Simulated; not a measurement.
Ionisation of the americium ion Am89+, [He] 2s2 2p2, to [He] 2s2 2p1 as the strength of local exchange is varied. Calculated with a radial shooting solver on a logarithmic mesh with Libxc functionals: scalar-relativistic Kohn-Sham, Slater X-alpha exchange (alpha = 2/3 is LDA exchange), no correlation, spin-polarised, spherical densities, point nucleus; open shells are filled with parallel spins first (spin-orbit coupling, left out, can overturn this in heavy ions).

alpha  E(Am89+) (hartree)  exchange (hartree)  IE (eV)  -e of the level emptied (eV)  <r> of it (bohr)
0.667         -15247.6176           -115.2279    30218                    30002 (2p)           0.04940
0.705         -15254.2955           -121.8318    30241                    30027 (2p)           0.04938
0.714         -15255.8774           -123.3964    30247                    30033 (2p)           0.04938
0.722         -15257.2837           -124.7875    30252                    30038 (2p)           0.04937
0.933         -15294.4084           -161.5439    30384                    30177 (2p)           0.04926

NIST Atomic Spectra Database: 33700 +/- 300 eV (theoretical). The central value is not met in this range of alpha. Open shells are spherical and high-spin; term and fine-structure splittings are not resolved. Spin-orbit splitting is averaged out at the scalar-relativistic level.

Run times: 10 timed runs behind this took 0.07 s of wall time each, on one thread (processor not recorded).
